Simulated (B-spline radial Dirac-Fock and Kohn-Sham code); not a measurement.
These are calculated numbers from a radial finite-basis atomic code; the model is configuration-average Dirac-Fock orbitals.

**Question.** This computed X-ray form factor belongs to an atom or ion in its tabulated ground configuration. Which?

| sin θ/λ (Å⁻¹) | f₀ |
| --- | --- |
| 0.2 | 60.240 |
| 0.25 | 58.326 |
| 0.4 | 51.374 |
| 0.9 | 30.092 |
| 1.2 | 22.652 |
| 1.6 | 17.275 |
| 2.5 | 11.724 |
| 3.5 | 7.456 |
| 4 | 6.186 |

**Answer.** Ir¹³⁺, with 64 electrons in [Kr] 4d10 4f14 5s2 5p2. f₀ tends to the number of electrons as s goes to zero, which the first rows give only roughly, and the rate of fall reflects the nuclear charge, 77.

**Question.** This computed X-ray form factor belongs to an atom or ion in its tabulated ground configuration. Which?

| sin θ/λ (Å⁻¹) | f₀ |
| --- | --- |
| 0.2 | 4.995 |
| 0.3 | 4.990 |
| 0.5 | 4.971 |
| 0.6 | 4.959 |
| 0.9 | 4.907 |
| 1.8 | 4.646 |
| 2 | 4.569 |
| 3.5 | 3.858 |
| 5 | 3.095 |

**Answer.** Hg⁷⁵⁺, with 5 electrons in [He] 2s2 2p1. f₀ tends to the number of electrons as s goes to zero, which the first rows give only roughly, and the rate of fall reflects the nuclear charge, 80.

**Question.** This computed X-ray form factor belongs to an atom or ion in its tabulated ground configuration. Which?

```
sin θ/λ (Å⁻¹)      f₀
         0.05  63.800
         0.12  62.864
         0.19  61.228
         0.25  59.352
         0.33  56.327
         0.43  52.015
         2.06  14.786
         4.52   5.775
         5.88   4.459
```

**Answer.** Tl¹⁷⁺, with 64 electrons in [Kr] 4d10 4f14 5s2 5p2. f₀ tends to the number of electrons as s goes to zero, which the first rows give only roughly, and the rate of fall reflects the nuclear charge, 81.

**Question.** This computed X-ray form factor belongs to an atom or ion in its tabulated ground configuration. Which?

| sin θ/λ (Å⁻¹) | f₀ |
| --- | --- |
| 0.1 | 47.498 |
| 0.3 | 43.776 |
| 0.4 | 40.912 |
| 0.5 | 37.695 |
| 0.6 | 34.362 |
| 0.7 | 31.122 |
| 1.6 | 15.680 |
| 5 | 4.273 |
| 6 | 3.486 |

**Answer.** Tm²¹⁺, with 48 electrons in [Kr] 4d10 4f2. f₀ tends to the number of electrons as s goes to zero, which the first rows give only roughly, and the rate of fall reflects the nuclear charge, 69.

**Question.** This computed X-ray form factor belongs to an atom or ion in its tabulated ground configuration. Which?

| sin θ/λ (Å⁻¹) | f₀ |
| --- | --- |
| 0.05 | 71.769 |
| 0.25 | 66.662 |
| 0.35 | 62.296 |
| 0.5 | 54.910 |
| 0.7 | 45.588 |
| 1.6 | 22.162 |
| 1.8 | 19.459 |
| 3 | 12.122 |
| 5 | 6.231 |

**Answer.** Pa¹⁹⁺, with 72 electrons in [Xe] 4f14 5d4. f₀ tends to the number of electrons as s goes to zero, which the first rows give only roughly, and the rate of fall reflects the nuclear charge, 91.
